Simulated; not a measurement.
One start relaxed at several levels (unnamed code in def2-TZVP; correlated levels with the program's default frozen cores; the program runs unrestricted): [Li(OH)]+, multiplicity 2.

```xyz
3

Li    -0.8557    -0.7311    -0.7107
O      0.1329     0.1227     0.0830
H      0.7228     0.6084     0.6277
```
Charge +1, spin multiplicity 2.

CCSD(T) started from a stationary point reached with PBE0/def2-TZVP. Bonds are judged by distance (1.2 times the sum of covalent radii, 1.32 for bridging hydrogen, 1.5 where pieces are held stiffly; atoms across a flat four-ring of two O, N, S or halogen bridges, and doubly bridged s-block atoms, are not joined).

The multiplicity alone is fixed; the levels may sit in different spatial states.

```csv
level,first stationary point,lowering from it (kcal/mol),final structure,point group,Li–O bonds (Å),O–H bonds (Å),lowest mode (cm⁻¹),"rough cost (core-s, shared machine)"
PBE,minimum,0.0,same bonds,Cs,1.906,0.988,248,30
r2SCAN,minimum,0.0,same bonds,Cs,1.904,0.977,177,50
B3LYP (VWN5),minimum,0.0,same bonds,Cs,1.887,0.980,212,20
PBE0,minimum,0.0,same bonds,Cs,1.888,0.976,230,20
CCSD(T),minimum,0.0,same bonds,Cs,1.903,0.978,226,70 (from a pre-relaxed start)
```

No other multiplicity that converged ends lower.
PBE, r2SCAN, B3LYP (VWN5), PBE0: At the end point <S²> = 0.75.
CCSD(T): At the end point <S²> of the reference = 0.76.
CCSD(T): Frozen core orbitals: 1, fewer than the noble-gas cores hold.
